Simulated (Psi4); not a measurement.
H3AlO3, triplet, geometry from GFN2-xTB (such geometries of metal compounds can be far from the true shape) (a higher spin typed on purpose: for a closed-shell molecule this is an excited state).

Here is a job for Psi4.
```
memory 2 GB

molecule {
0 3
Al   -0.22841955    0.05198431   -0.19812719
O    -1.15594784   -1.40873912    0.09104506
H    -1.46483008   -2.25130268    0.42031577
O     0.31746567    1.59956304   -0.81833010
H     0.81311131    2.39962251   -0.98560544
O     1.06867076   -0.24321083    0.92694667
H     1.77966422   -0.40502054    1.54365019
}

set {
  basis 6-31g*
  reference uks
}

energy('tpss')
print_variables()
```

What is the computed number of basis functions (TPSS/6-31G* (Psi4))?

70

Give the total energy at the level TPSS/6-31G*.

-939.733400 Ry

What is the computed nuclear repulsion energy (TPSS/6-31G*)?

157.9845 Eh

Give the <S^2> at the level TPSS/6-31G*.

2.005

What is the computed dipole moment (TPSS/6-31G*)?

2.87 D

These values belong to the state on which the SCF converged, which isn't shown to be the lowest.
